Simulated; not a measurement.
Consider the hydrogenolysis of the Al–C bond: `C=C[CH2][AlH][CH3]` + H₂ → `[CH3][AlH2]` + `C=CC`.

Computed with an electronic-structure code on PBE0-D4/def2-TZVP structures; ΔE is electronic, products minus reactants. CBS: MP2 limit from def2 TZ/QZ plus the TZ coupled-cluster correction, frozen cores. This one scheme is used for every species. One conformer a species, not always the lowest.

```
        level  ΔE (kJ/mol)
 MP2/def2-SVP        -14.1
HF/def2-QZVPP        -63.6
```

What does CCSD(T)/CBS give? (An estimate is asked.)

Computed: -7.6 kJ/mol. The listed levels differ from it by -6.5, -56.0 kJ/mol.

Largest T1 diagnostic among the species: 0.012.

From PBE to PBE0 (25 % exact exchange), in def2-TZVPP and without D4, ΔE moves by −6.2 kJ/mol. Leaving LDA and LC-ωPBE aside and taking each functional with its dispersion term where it has one, the values, not all of them listed here, spread over 33.6 kJ/mol, from BHLYP-D4 to r2SCAN-D4. LDA lies +20.4 kJ/mol from PBE without D4. The D4 term adds +13.5 kJ/mol with B3LYP and +7.6 kJ/mol with PBE0; it sums over pairs of atoms, weighted by their polarisabilities, and B3LYP, whose exchange is more repulsive, gets the larger term.

CCSD(T)/CBS has its own doubt, a few kJ/mol and more with outer-core shells, so smaller differences from it don't rank the levels.

B3LYP here is the variant with VWN-RPA as its local correlation; programs differ in this.

Wall-clock times of runs on species here (2 to 14 atoms): CCSD(T)/def2-SVP single point (4 runs), 0.1 to 4 s each on 2 to 4 threads; CCSD(T)/def2-QZVPP single point (2 runs), 0.15 s to 6.2 min each on 2 threads. The processor was Intel Xeon Platinum 8488C (where recorded). Some hosts were shared with other jobs. The program was a development build.
